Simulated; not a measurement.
Results of a calculation; reference values are marked as such.
Species: P II. Configuration: [Ne] 3s2 3p2.

Code: a radial shooting solver on a logarithmic mesh with Libxc functionals. Model: scalar-relativistic Kohn-Sham, SOGGA, spin-polarised, spherical densities, finite nucleus; open shells are filled with parallel spins first; Fermi nuclear charge, rms radius 3.1889 fm.

Energy parts (eV):
total: -9276.267
kinetic: 9305.978
electron-nucleus: -22010.065
Hartree: 4027.990
exchange-correlation: -600.170

Orbitals (lengths in bohr, moments of r in powers of bohr; <r^-3> diverges for s and p1/2; r(max) is where P^2 peaks):
orbital  occ.  eigenvalue (eV)   r(max)     <r>  <r^-3>    <r^2>
1s up       1        -2090.734  0.06772  0.1037       -  0.01448
1s down     1        -2090.484  0.06772  0.1037       -  0.01448
2s up       1        -183.9924   0.4193  0.5203       -   0.3229
2s down     1        -183.7281   0.4194  0.5201       -   0.3224
2p up       3        -134.7886   0.3540  0.4855   63.39   0.2960
2p down     3        -134.4318   0.3543  0.4851   63.36   0.2953
3s up       1         -23.9930    1.553   1.819       -    3.809
3s down     1         -21.7095    1.543   1.825       -    3.853
3p up       2         -14.9099    1.757   2.116   4.626    5.241
3p down     0         -12.7057    1.756   2.163   4.542    5.527
3d up       0          -4.2344    2.622   3.554  0.1257    15.52

The highest occupied level is 3p up at -14.910 eV. The electron density at the nucleus is 2387 e/bohr^3 (large components only). The density falls to 0.001 e/bohr^3 at r = 3.81 bohr.

Timing: the run behind this needed 0.26 s of wall time on one thread (processor not recorded).
